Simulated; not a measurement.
Values are calculated unless marked as measured or tabulated.
Am2+, 93 electrons, occupied as [Rn] 5f7. Level of theory: scalar-relativistic Kohn-Sham, PBEsol, spin-unpolarised, spherical densities, finite nucleus; Fermi nuclear charge, rms radius 5.9048 fm (a radial shooting solver on a logarithmic mesh with Libxc functionals).

Normalised radial functions P(r) = r R(r), r in bohr:

```
   r/bohr * 5d, o 5f (the largest magnitude, 1.18, reaches the edge; | marks zero, & curves that meet)
0.0008504                             &
 0.001363                             &
 0.002186                             &
 0.003504                             &
 0.005618                             &
 0.009007                             &
  0.01444                             o*
  0.02315                             o *
  0.03711                             o    *
   0.0595                             |o        *
  0.09616                             |   o      *
   0.1542                            *|        o
   0.2471             *               |         o
   0.3962                            *|o
   0.6352              o              |                          *
    1.018        o                    |                     *
    1.633              o              |     *
    2.618                       o     *
    4.196                           o *
    6.728                             &
    10.79                             &
```

5d: eigenvalue -124.63 eV, 2 radial nodes at r = 0.149, 0.405 bohr, <r> = 0.825 bohr, 90 % of the charge inside 1.20 bohr. 5f: eigenvalue -16.079 eV, 1 radial node at r = 0.409 bohr, <r> = 1.32 bohr, 90 % of the charge inside 2.16 bohr.

The run behind this needed 0.25 s on one thread of Arm Neoverse N1. The host was shared with other jobs.
